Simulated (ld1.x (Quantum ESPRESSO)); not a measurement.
## Pseudopotential generation for lutetium (Lu): PAW, PBE, scalar-relativistic.

```
Element                 : Lu
Generator               : ld1.x (Quantum ESPRESSO) 7.5
Type                    : PAW
Functional              : PBE
Relativity              : scalar-relativistic
Frozen core             : [Kr] 4d10 5s2
Valence charge          : 23
Reference configuration : 4f14 5p6 5d1 6s1 6p0 (charge +1)
Partial waves           : 6s (bound): rcut 2.50, rcutus 3.35 bohr; 6s channel at 2.25 Ry: rcut 2.50, rcutus 3.35 bohr; 5p (bound): rcut 2.20, rcutus 2.55 bohr; 6p (bound, empty): rcut 2.20, rcutus 2.55 bohr; 5d (bound): rcut 1.75, rcutus 2.40 bohr; 5d channel at 4.7 Ry: rcut 1.75, rcutus 2.40 bohr; 4f (bound): rcut 0.65, rcutus 0.70 bohr; 4f channel at 3.6 Ry: rcut 0.65, rcutus 0.70 bohr
Local potential         : all-electron potential smoothed inside 2.25 bohr (lloc = -2)
Core correction         : Bessel-smoothed model core inside 0.45 bohr
Augmentation charge     : BESSEL, radius 0.60 bohr
```

(1) Estimate the cutoffs (Ry, on a coarse ladder) from which the occupation-weighted sum of valence levels, in a spherical-Bessel basis at the reference potential, stays within 10 and 1 mRy of its value at 400 Ry.

(2) What does a ghost test show?

(3) Is the overlap operator S = 1 + Σ q|β⟩⟨β| positive definite (Bessel basis up to 400 Ry)?

(4) Which valence shell sets the plane-wave cutoff?

Answers

(1) over 300 Ry and over 300 Ry.

(2) No extra level below or beside the all-electron valence levels (s, p, d, f tested).

(3) Yes: its lowest eigenvalue is 0.08 (p channel).

(4) 4f: its level needs over 300 Ry to come within 1 mRy, against 18 Ry for 5d.

Test run stopped at test 1 of 7 (negative rho).

The calculation behind this took 1.7 s of wall time on one thread (processor not recorded).
